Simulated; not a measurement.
Two isomers of C2H6OSi2: A = `C[SiH]1[SiH2]C1=O`, B = `O=C1C[SiH]1[SiH3]`.

Gas-phase electronic energies from the program, PBE0-D4/def2-TZVP geometries. CCSD(T)/CBS adds triple-zeta CCSD(T) − MP2 to the extrapolated MP2 energy (def2 sets, frozen cores). Functionals use def2-TZVPP. B3LYP here is the variant with VWN-RPA as its local correlation; programs differ in this. Close contacts that the SMILES don't draw, and that count in the energies: H···Si 1.61 Å in `C[SiH]1[SiH2]C1=O`.

Which isomer does CCSD(T)/CBS put lower? Give the gap. (Estimate.)

The program gave: B, by 4.4 kcal/mol.

Give E(B) − E(A) in kcal/mol with CCSD(T)/def2-TZVPP, PBE0-D4, B3LYP-D4, r2SCAN-D4, CCSD/def2-TZVPP, PBE-D4, MP2/def2-TZVPP. (An estimate is asked.)

The calculation gave: CCSD(T)/def2-TZVPP -4.8, PBE0-D4 -4.3, B3LYP-D4 -2.8, r2SCAN-D4 -4.2, CCSD/def2-TZVPP -5.5, PBE-D4 -2.0, MP2/def2-TZVPP -6.3. None reverses the order clearly.

Largest T1 diagnostic: 0.019.

In def2-TZVPP, CCSD(T) changes the Hartree–Fock value by +5.1 kcal/mol (the triples alone add +0.7 kcal/mol) and MP2 changes it by +3.5 kcal/mol. From PBE to PBE0 (25 % exact exchange), in def2-TZVPP and without D4, E(B) − E(A) moves by −2.1 kcal/mol.

Wall times of runs on species here (11 atoms): PBE-D4/def2-TZVPP single point (2 runs), 2.8 to 3.1 s each; PBE0-D4/def2-TZVP vibrational analysis, 2.8 min. They ran on 4 threads of Arm Neoverse V1 or Arm Neoverse V2 (where recorded). Some hosts were shared, so the times are rough. The program was a development build.
